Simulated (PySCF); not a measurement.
Ga(H)2(Me)(OH2) (CH₇GaO), SMILES O.[GaH2][CH3] (of its parts, which are bonded in the computed structure), neutral, multiplicity 1. Atoms are numbered in the order given.

```xyz
10

Ga     0.4567     0.1237     0.0000
H      1.1959    -0.2500     1.3528
H      1.1959    -0.2500    -1.3528
C     -0.9266     1.5308     0.0000
H     -1.5683     1.4709    -0.8937
H     -1.5683     1.4709     0.8937
H     -0.4542     2.5279     0.0000
O     -0.7853    -1.6915     0.0000
H     -0.5590    -2.2295    -0.7710
H     -0.5590    -2.2295     0.7710
```
Charge 0, spin multiplicity 1.

Geometry: ωB97X-D3(BJ)/def2-SVP.

Two levels are set side by side: PBE/pcSseg-1 (PySCF) and PBE0/pcSseg-1 (PySCF). GIAO shifts against H2O (¹⁷O), TMS (¹H), TMS (¹³C) at the same level; non-relativistic, no solvent, atoms listed together averaged. Differences are taken from unrounded values.

```
quantity                 PBE
----------------------  ----
δ(¹H) of H2, H3 (ppm)   5.55
δ(¹³C) of C4 (ppm)      -2.3
δ(¹⁷O) of O8 (ppm)      15.1
δ(¹H) of H9, H10 (ppm)  2.13
```

Question: These are the PBE values. What does PBE0 give? (The exact figures need the calculation; the answer reports its results.)

Answer: 
```tsv
quantity	PBE0	PBE minus PBE0
δ(¹H) of H2, H3 (ppm)	5.25	0.30
δ(¹³C) of C4 (ppm)	-4.0	1.7
δ(¹⁷O) of O8 (ppm)	12.1	3.1
δ(¹H) of H9, H10 (ppm)	2.40	-0.27
```

Rough cost on one machine, each run with all the roots and properties that it gave: PBE0 against PBE within a factor of 2.
